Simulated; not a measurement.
A nudged elastic band was laid between two geometries of C2H5ClSSi (10 atoms, charge 0, multiplicity 1).

All numbers below come from RKS PBE0-D4/def2-SVP.

```
movable images  : 9
climbing image  : yes
spring          : 5.0 eV/Å²
optimiser       : quadratic models (default)
start path      : through a guess of the saddle point
force threshold : 0.03 eV/Å
iteration limit : 55
end points      : relaxed
```

First end point:

```xyz
10
Properties=species:S:1:pos:R:3
C -1.602 0.716 0.321
C -0.371 0.749 -0.196
Cl 0.407 2.267 -0.546
Si 0.653 -0.779 -0.587
S 2.489 -0.808 0.514
H -2.170 1.626 0.535
H -2.074 -0.246 0.540
H -0.208 -1.962 -0.287
H 1.075 -0.768 -2.014
H 1.884 -0.847 1.723
```

Last end point:

```xyz
10
Properties=species:S:1:pos:R:3
C -1.756 0.942 0.240
C -0.528 0.651 -0.205
Cl 0.719 1.894 -0.062
Si -0.128 -1.049 -1.018
S 2.029 -1.034 0.292
H -2.026 1.925 0.639
H -2.534 0.174 0.194
H 2.104 -2.356 0.577
H 0.717 -0.460 -2.148
H 1.485 -0.738 1.494
```

(1) Which bonds break or form, and what moves?

(2) Give the energies along the band, and the barrier.

(3) What is the geometry of the highest image?

(4) What are the harmonic wavenumbers there?

Results:

(1) Bonds broken: Si4–H8. Bonds formed: S5–H8.

(2) The run converged. The highest image is number 5 of 0 to 10, 255.8 kJ/mol above the first end and 50.6 kJ/mol above the last; the last end lies 205.3 kJ/mol above the first. A vibrational analysis at the climbing image gives one clearly imaginary mode, 806i cm⁻¹: a first-order saddle point. The orbitals stay closed-shell, which can raise the energy where a bond breaks towards radicals; this wasn't checked here.

| image | path coordinate (Å) | energy (kJ/mol) | Si4–H8 (Å) | S5–H8 (Å) |
| --- | --- | --- | --- | --- |
| 0 | 0.00 | 0.0 | 1.49 | 3.04 |
| 1 | 0.38 | 4.9 | 1.49 | 2.96 |
| 2 | 0.76 | 27.2 | 1.49 | 2.73 |
| 3 | 1.14 | 95.4 | 1.48 | 2.36 |
| 4 | 1.52 | 205.0 | 1.52 | 1.97 |
| 5 | 1.89 | 255.8 | 1.69 | 1.59 |
| 6 | 2.27 | 242.4 | 2.11 | 1.39 |
| 7 | 2.65 | 225.6 | 2.51 | 1.35 |
| 8 | 3.03 | 210.5 | 2.87 | 1.35 |
| 9 | 3.40 | 205.9 | 3.03 | 1.35 |
| 10 | 3.78 | 205.3 | 3.04 | 1.35 |

(3) 
```xyz
10
Properties=species:S:1:pos:R:3
C -1.650 0.830 0.394
C -0.470 0.714 -0.229
Cl 0.541 2.121 -0.439
Si 0.136 -0.950 -0.903
S 2.252 -1.048 0.391
H -2.019 1.787 0.774
H -2.279 -0.055 0.530
H 1.026 -2.015 0.068
H 0.918 -0.628 -2.148
H 1.627 -0.806 1.565
```

(4) 806i, 46, 93, 193, 235, 338, 346, 419, 519, 557, 711, 736, 769, 807, 943, 1059, 1108, 1379, 1489, 1665, 2158, 2716, 3158, 3266 cm⁻¹.

The run took 6.8 min on 2 threads of Arm Neoverse V2, with other jobs on the host, peak memory 0.26 GiB.
